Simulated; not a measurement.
Reactions of F2H6N2SSi2 (`N[SiH](F)S[SiH](N)F`).

Isolated molecules relaxed with PBE0-D4/def2-TZVP; ΔE leaves out vibrations. CBS: MP2 limit from def2 TZ/QZ plus the TZ coupled-cluster correction, frozen cores. This one scheme is used for every species. Functionals use def2-TZVPP. B3LYP here is the variant with VWN-RPA as its local correlation; programs differ in this. def2 core potentials past Kr. For Sn outer-core shells are correlated without core-valence functions, which leaves a few kJ/mol of doubt a bond. Each species was taken in one conformer, which may not be the lowest.

```csv
reaction,ωB97X-V (kcal/mol),B3LYP-D4 (kcal/mol),B2PLYP (kcal/mol)
`N[Si@@H](F)S[Si@@H](N)F` + `[OH][SnH3]` → `N[SiH](F)[O][SnH3]` + `N[SiH](F)S`,-16.3,-16.5,-17.6
`N[Si@@H](F)S[Si@@H](N)F` + PH₃ → `N[SiH](F)P` + `N[SiH](F)S`,12.1,12.3,11.7
`N[Si@@H](F)S[Si@@H](N)F` + `CNC` → `CN(C)[SiH](N)F` + `N[SiH](F)S`,-0.5,-0.8,-1.2
`N[Si@@H](F)S[Si@@H](N)F` → `N[Si]F` + `N[SiH](F)S`,50.8,46.9,45.9
`N[Si@@H](F)S[Si@@H](N)F` + H₂ → `N[SiH2]S[SiH](N)F` + H–F,32.2,32.1,32.6
`N[Si@@H](F)S[Si@@H](N)F` + `N[SiH](O)S` → `N[Si@H](F)S[Si@@H](N)O` + `N[SiH](F)S`,-2.1,-3.1,-2.4
```

**Question.** Give the CCSD(T)/CBS values in the same order. (Best estimate.)

**Answer.** The calculation gave: -17.1, 12.2, -0.8, 49.4, 31.4, -2.5 kcal/mol.

Largest T1 diagnostic: 0.014, for `N[Si]F`.

Wall times of runs on species here: PBE0-D4/def2-TZVP vibrational analysis (10 runs), 0.15 s to 3.6 min each. They ran on 2 to 4 threads of various Arm Neoverse processors (where recorded), plus one NVIDIA H100 GPU for one of the runs. Some shared hosts and GPUs; development build.
